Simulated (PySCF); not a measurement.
**SMILES [O+]#[C-]->[Ru+2]1234(<-[C-]#[O+])(<-[C-]#[O+])<-[cH]5[cH]->1[cH]->2[cH-]->3[cH]->45, [C$_{8}$H$_{5}$O$_{3}$Ru]+: shieldings with and without spin–orbit coupling**

Bonds: Ru1-C2, Ru1-C3, Ru1-C4, Ru1-C5, Ru1-C6, Ru1-C12, Ru1-C14, Ru1-C16, C2-C3, C2-C6, C3-C4, C4-C5, C5-C6, C12-O13, C14-O15, C16-O17. C2 carries H7; C3 carries H8; C4 carries H9; C5 carries H10; C6 carries H11.

Total charge +1.

Method: GIAO shieldings at PBE0/pcSseg-1 (x2c-TZVPall-2c with s functions decontracted on Ru), no solvent, finite nuclei, PBE0-D3(BJ)/def2-SVP geometry; PySCF 2.14 with density-fitted X2C routines.

Equivalent atoms are averaged.

Isotropic shieldings, spin-free X2C:
| atoms | σ (ppm) |
| --- | --- |
| Ru1 | 567 |
| O13/O15/O17 | -112.7 |
| C2/C3/C4/C5/C6 | 88.4 |
| C12/C14/C16 | -29.2 |
| H7/H8/H9/H10/H11 | 25.45 |

**Question.** Give the shieldings of the two-component calculation and the changes.

**Answer.** 
| atoms | place against the nearest atom past Zn | spin change | σ, full (ppm) |
| --- | --- | --- | --- |
| Ru1 | itself | +549 | 1116 |
| O13/O15/O17 | 2 bonds away | +1.7 | -111.0 |
| C2/C3/C4/C5/C6 | bonded | +1.0 | 89.5 |
| C12/C14/C16 | bonded | +15.4 | -13.8 |
| H7/H8/H9/H10/H11 | 2 bonds away | -0.17 | 25.28 |

Spin change: spin–orbit X2C less spin-free X2C; at a heavy nucleus it also holds the spin-dependent field terms, which shield all compounds of the element alike (a few ppm at F already). Among H and C the largest spin change is at C12/C14/C16 (bonded): shielded by 15.4 ppm, so its chemical shift falls against a spin-free estimate.

**Question.** How much does spin–orbit coupling lower the total energy, and what happens to the HOMO–LUMO gap?

**Answer.** With screened-nuclear spin–orbit coupling the energy falls by 9.7 eV, nearly all of it in the cores of the heavy atoms; the gap goes from 6.67 to 6.62 eV.

Of two timed runs behind this (inputs of 17 atoms), the shorter needed 3.8 min of wall time and the longer 14 min, on one thread of Arm Neoverse V1. The hosts were shared with other jobs, which can slow a run.
